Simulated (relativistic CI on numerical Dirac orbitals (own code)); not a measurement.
Method of calculation: Dirac-Coulomb-Breit CI, orbitals from a KLI potential per configuration, model QED (radiative potential, 1s self-energy scaled to tabulated hydrogen-like ionisation energies), unscaled Slater integrals (own radial code, finite nucleus).

The strongest absorption lines from the ground level of an ion, among the configurations computed and to levels below about 14300 eV (vacuum wavelength in nm, gf): 0.08700 (0.02), 0.08871 (0.031), 0.09859 (0.037), 0.10255 (0.072), 0.13104 (0.083), 0.14603 (0.28), 0.46372 (1.1), 4.2543 (0.05).

Problem. Which ion is it?
A. Bh⁹⁶⁺
B. Es⁸⁸⁺
C. Bh⁹⁴⁺
D. Mc¹⁰⁴⁺

Solution. A. Bh⁹⁶⁺ has 11 electrons and the ground level 3s 2S_1/2; the strongest line goes to 3p 2P°_3/2. The pattern of lines fixes the number of electrons, and along that sequence the line energies rise steadily with the charge (about as its square where n changes within one kind of shell, about linearly where n is kept but much faster in heavy ions where fine structure, which grows about as Z⁴, sets the gap, and irregularly where shells cross), which fixes Z. Configurations outside the model, such as inner-shell arrays, can give stronger lines. At this charge energies of transitions that change n are usually good to better than 1 %, and those within a shell (Δn = 0) to a few per cent.

The calculation behind this took 0.44 s (wall time) on one thread (processor not recorded).
